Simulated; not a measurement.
Coulomb parameter of the 5f shell of the americium ion Am2+ in the model configuration [Rn] 5f5.5 7s1.5, as a second difference U = [E(n + 0.5) + E(n - 0.5) - 2 E(n)] / (0.5)^2 with all orbitals relaxed. "Bare": the charge of the atom changes with n. "Screened": the 7s shell takes up the change at fixed total charge, which measures U(5f,5f) + U(7s,7s) - 2 U(5f,7s). Method: scalar-relativistic Kohn-Sham, LDA (Slater exchange, Perdew-Wang correlation), spin-unpolarised, spherical densities, finite nucleus; Fermi nuclear charge, rms radius 5.9048 fm; computed with a radial shooting solver on a logarithmic mesh with Libxc functionals.

| case | configuration | E - E(n) (eV) |
|---|---|---|
| start | [Rn] 5f5.5 7s1.5 | 0.000 |
| bare +0.5 | [Rn] 5f6 7s1.5 | -10.487 |
| bare -0.5 | [Rn] 5f5 7s1.5 | 13.946 |
| screened +0.5 | [Rn] 5f6 7s1 | -2.891 |
| screened -0.5 | [Rn] 5f5 7s2 | 3.927 |

U(bare) = 13.837 eV, U(screened by 7s) = 4.144 eV, against the Slater integral F0(5f,5f) = 20.211 eV with frozen orbitals.

Run times: 5 timed runs behind this took 0.13 to 0.14 s of wall time each (median 0.13 s), on one thread (processor not recorded).
